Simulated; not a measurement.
trans-NiCl2(NCMe)2 (C4H6Cl2N2Ni) was relaxed with B3LYP-D4 (def2-SVP) in these states: neutral singlet, neutral triplet. The geometries follow in no particular order.

A:

```tsv
atom	x (Å)	y (Å)	z (Å)
Ni1	0.002	0.002	-0.003
Cl2	-1.995	-0.846	-0.342
N3	0.767	-1.516	-0.720
C4	1.243	-2.464	-1.168
C5	1.842	-3.659	-1.735
H6	2.115	-4.358	-0.930
H7	2.749	-3.395	-2.299
H8	1.128	-4.154	-2.411
Cl9	1.999	0.850	0.337
N10	-0.764	1.519	0.715
C11	-1.242	2.465	1.167
C12	-1.844	3.657	1.738
H13	-1.976	4.420	0.956
H14	-1.195	4.065	2.527
H15	-2.827	3.413	2.168
```

B:

```
atom    x (Å)    y (Å)    z (Å)
 Ni1  -0.0013   0.0034  -0.0021
 Cl2  -0.2998  -1.2307   1.8260
  N3  -1.3580  -1.1718  -1.0155
  C4  -2.1187  -1.8289  -1.5791
  C5  -3.0791  -2.6578  -2.2891
  H6  -2.5506  -3.4394  -2.8554
  H7  -3.6612  -2.0421  -2.9911
  H8  -3.7646  -3.1370  -1.5742
 Cl9   0.2978   1.2367  -1.8303
 N10   1.3558   1.1773   1.0121
 C11   2.1179   1.8307   1.5780
 C12   3.0802   2.6543   2.2917
 H13   2.5720   3.5255   2.7316
 H14   3.8590   3.0084   1.5997
 H15   3.5506   2.0713   3.0977
```

Task: Judge from the bond lengths which geometry belongs to which state (an estimate).

Result: A is the neutral singlet (Ni1–N10 1.845 Å, Ni1–N3 1.845 Å, Ni1–Cl2 2.196 Å); B is the neutral triplet (Ni1–N10 2.061 Å, Ni1–N3 2.061 Å, Ni1–Cl2 2.226 Å).

The name describes the singlet; other states may take another shape.

Timing: of two timed runs behind this (B3LYP-D4/def2-SVP relaxation; inputs of 15 atoms), the shorter took 16 s of wall time and the longer 24 s, on 4 threads of Intel Xeon 6975P-C. Launch command: `dft run in.yaml --threads 4 --pin off --events-out ev --progress --plain --max-ram 8704MiB`. The hosts were shared with other jobs. The program was a development build.
